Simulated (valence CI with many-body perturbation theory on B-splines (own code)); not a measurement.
# Which ion has this spectrum?

A relativistic CI+MBPT calculation for an atom or ion with 23 electrons gives these levels (eV):

| J | Parity | E | g |
| --- | --- | --- | --- |
| 5/2 | even | 0.00 | 1.18 |
| 5/2 | even | 518.21 | 1.28 |
| 11/2 | even | 531.84 | 1.06 |
| 7/2 | even | 534.28 | 1.14 |
| 3/2 | even | 540.99 | 1.07 |
| 9/2 | even | 545.56 | 1.10 |
| 5/2 | even | 555.02 | 1.10 |
| 7/2 | even | 561.51 | 1.03 |
| 1/2 | even | 568.11 | 1.63 |
| 3/2 | even | 600.17 | 0.80 |

The energies are calculated, and their last digits are not significant.

(1) Which is it?
A. Cn89+
B. Fl91+
C. Mc92+
D. Lv93+

## Answers

(1) B. Fl91+, ground level (3d3/2^4 3d5/2) J=5/2.

Time and hardware: the calculation behind this needed 30 s (wall time) on one thread of Intel Xeon at 2.3 GHz. The host was shared with other jobs, which can slow a run.
